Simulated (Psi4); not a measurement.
F6In2, singlet, geometry from GFN2-xTB (such geometries of metal compounds can be far from the true shape) (core potentials on In).

The Psi4 input:
```
memory 2 GB

molecule {
0 1
  In    1.74099169   -0.01457952   -0.01075357
  In   -1.74099169    0.01457952    0.01075357
  F     0.01100929    1.31810804   -0.00467725
  F     2.57153792    0.70450355    1.59715992
  F     2.53945477   -0.74730434   -1.62872896
  F    -0.01100929   -1.31810804    0.00467725
  F    -2.55148641   -0.69320596    1.63384055
  F    -2.55950628    0.73600675   -1.60227151
}

set basis def2-svp
set scf_type pk
set puream true
set d_convergence 1e-8
set dft_radial_points 99
set dft_spherical_points 590

energy('b3lyp5')
print_variables()
```

Question: What does this run give for the number of basis functions, dipole moment, nuclear repulsion energy, total energy?

Answer: 
```
Quantity                         Result
-------------------------  ------------
number of basis functions           136
dipole moment                    0.00 D
nuclear repulsion energy    715.2056 Eh
total energy               -978.7921 Eh
```

Question: Roughly what does it cost on one core?

Answer: around 29 core-seconds (rough).
